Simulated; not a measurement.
Species: Kr IV. Configuration: [Ar] 3d9 4s2 4p3 5s1 (not the ground configuration).

Method: Dirac Kohn-Sham, PBE, spin-unpolarised, spherical densities, point nucleus; open shells are shared between the two j in proportion to 2j + 1; computed with a radial shooting solver on a logarithmic mesh with Libxc functionals.

Energy parts (eV):
part                       energy
total                  -75745.747
kinetic                 77798.324
electron-nucleus      -181106.061
Hartree                 30127.022
exchange-correlation    -2565.032

Orbitals (lengths in bohr, moments of r in powers of bohr; <r^-3> diverges for s and p1/2):
| orbital | occ. | eigenvalue (eV) | <r^4> | <r^2> | <r^-3> | <r> |
|---|---|---|---|---|---|---|
| 1s1/2 | 2 | -14220.17 | 0.00001386 | 0.002318 | - | 0.04149 |
| 2s1/2 | 2 | -1931.222 | 0.002718 | 0.03963 | - | 0.1832 |
| 2p1/2 | 2 | -1751.701 | 0.001860 | 0.03038 | - | 0.1573 |
| 2p3/2 | 4 | -1697.873 | 0.002021 | 0.03181 | 1428 | 0.1613 |
| 3s1/2 | 2 | -325.9703 | 0.1577 | 0.3169 | - | 0.5253 |
| 3p1/2 | 2 | -262.5036 | 0.1749 | 0.3240 | - | 0.5266 |
| 3p3/2 | 4 | -254.3679 | 0.1881 | 0.3362 | 218.0 | 0.5366 |
| 3d3/2 | 3.6 | -143.9880 | 0.2493 | 0.3496 | 29.03 | 0.5353 |
| 3d5/2 | 5.4 | -142.6107 | 0.2554 | 0.3540 | 28.04 | 0.5388 |
| 4s1/2 | 2 | -67.8360 | 7.243 | 2.202 | - | 1.396 |
| 4p1/2 | 1 | -51.5195 | 11.31 | 2.711 | - | 1.544 |
| 4p3/2 | 2 | -50.4595 | 12.02 | 2.796 | 28.58 | 1.568 |
| 5s1/2 | 1 | -23.2335 | 181.2 | 11.36 | - | 3.190 |

The highest occupied level is 5s1/2 at -23.234 eV. Summed over all electrons, <r^2> = 30.14 bohr^2, which gives a Langevin (diamagnetic) susceptibility term of -23.9 x 10^-6 cm^3/mol. The density falls to 0.001 e/bohr^3 at r = 4.18 bohr.

The run behind this took 0.14 s on one thread (processor not recorded).
